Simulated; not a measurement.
The input (input.yaml):

```yaml
crystal:
  periodic: [false, false, false]
  atoms:
    - { symbol: Ge, position_ang: [-0.101578, -0.174875, -0.094014] }
    - { symbol: H, position_ang: [0.02477, -0.162238, 1.443601] }
    - { symbol: Cl, position_ang: [1.90167, -0.359459, -0.910568] }
    - { symbol: H, position_ang: [-0.755325, 1.084235, -0.635165] }
    - { symbol: H, position_ang: [-0.85384, -1.434861, -0.522512] }
    - { symbol: F, position_ang: [1.029224, 2.075654, 1.323055] }
    - { symbol: H, position_ang: [0.98458, 1.378444, 1.905603] }
basis:
  gaussian: { orbitals: def2-SVP }
hamiltonian:
  xc: hf
relax:
  f_tol: 0.03
  max_steps: 50
```

Run as:

```bash
$ dft run input.yaml --threads 1 --pin off --max-ram 2048MiB --backend cpu --events-out ev --progress --plain --runs-dir out
```

Hardware: 1 thread of Arm Neoverse V1 (shared host).

Q: Roughly how long does this run take, and how much memory?

A: 39 s, with a peak of 0.16 GiB, for 21 ionic steps.
